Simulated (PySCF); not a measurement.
Species: C5H3F3 (charge +1 and doublet state).
Structure used (GFN2-xTB), in Å, numbered top down from 1:
```
atom  x, y, z in Å
C1     3.0579   -0.2427   -0.0776
C2     1.8550   -0.3501    0.0494
C3     0.4823   -0.4920    0.2078
F4     0.0249   -1.5120    0.8963
C5    -0.4637    0.3914   -0.3232
F6    -0.0408    1.4097   -1.0101
C7    -1.9242    0.2346   -0.1494
F8    -2.6084    1.2174   -0.7519
H9     4.1064   -0.1422   -0.1941
H10   -2.2055    0.2240    0.9248
H11   -2.2784   -0.7354   -0.5580
```

The hyperfine couplings belong to this conformer and change with its torsions.

Identity: `FC/C(F)=C(/[C]=[CH+])F` [radical] (charge +1).

Computed, not measured: PySCF, UKS B3LYP, pcH-1 on C F H, non-relativistic, mean-field spin-orbit, GIAO. The structure is a single GFN2-xTB conformer in the gas phase; no vibrational or solvent corrections. Couplings are sensitive to structure, and on GFN2-xTB geometries they can be far from those on DFT ones, by a factor of two or more for some ions and for spin on atoms past the first row. No stability test was run, so a lower SCF solution isn't excluded.

Problem. Match the computed a_iso(13C) values -33.1, +28.4, +18.6, -17.2, +9.6 MHz with the sites C1; C2; C3; C5; C7.

Solution. 
| site | a_iso (MHz) | ρ(0) (bohr⁻³) | position | distance from C1 (Å) | spin population | largest \|T\| (MHz) |
| --- | --- | --- | --- | --- | --- | --- |
| C1 | +28.4 | +0.0253 | largest spin population | 0.00 | +0.37 | 58.4 |
| C2 | -33.1 | -0.0294 | 1 bond from C1 | 1.21 | -0.08 | 7.8 |
| C3 | +9.6 | +0.0086 | a main spin site | 2.60 | +0.24 | 49.6 |
| C5 | +18.6 | +0.0166 | a main spin site | 3.59 | +0.31 | 61.3 |
| C7 | -17.2 | -0.0153 | 1 bond from C5 | 5.01 | -0.02 | 5.2 |

Problem. The isotropic 19F couplings are +76.4, +49.8, +5.2 MHz. Assign them to F4; F6; F8.

Solution. 
```tsv
site	a_iso (MHz)	ρ(0) (bohr⁻³)	position	distance from C1 (Å)	bound to	spin population there	largest |T| (MHz)
F4	+49.8	+0.0118	1 bond from C3	3.43	C3	+0.24	254.8
F6	+76.4	+0.0182	1 bond from C5	3.63	C5	+0.31	337.5
F8	+5.2	+0.0012	2 bonds from C5	5.89	C7	-0.02	44.7
```

Problem. Match the computed a_iso(1H) values +89.6, -30.6 MHz (means over equivalent nuclei) with the sites H9; H10/H11.

Solution. 
```csv
site,a_iso (MHz),ρ(0) (bohr⁻³),position,distance from C1 (Å),bound to,spin population there,largest |T| (MHz)
H9,-30.6,-0.0068,1 bond from C1,1.06,C1,+0.37,16.9
H10/H11,+89.6,+0.0200,2 bonds from C5,5.38,C7,-0.02,5.8
```

ρ(0) is the spin density at the nucleus and T the dipolar tensor; entries for several nuclei are means. Largest spin populations (Mulliken): C1 (+0.37), C5 (+0.31), C3 (+0.24) and C2 (-0.08). Three atoms exceed +0.15. The positive populations add up to 1.11 and the negative ones to -0.11, together 2S = 1. Main spin sites, with 60 % or more of the largest population: C1, C3, C5; positions count bonds from the nearest.

Examples of negative spin density at the nucleus (bohr⁻³): C2 (-0.0294), C7 (-0.0153) and H9 (-0.0068).

Class means assume fast exchange of nuclei equivalent by connectivity; if that motion is slow, each nucleus keeps its own coupling.

The SMILES `[CH+]=[C]/C(F)=C(\F)CF` draws the unpaired electron on C2, whose computed spin population is only -0.08.

Time and hardware: the PySCF run behind this (11 atoms in its input) took 44 s (wall time) on one thread of AMD EPYC 7B13, with a peak memory of 0.88 GiB. The host was shared, so the time is rough.
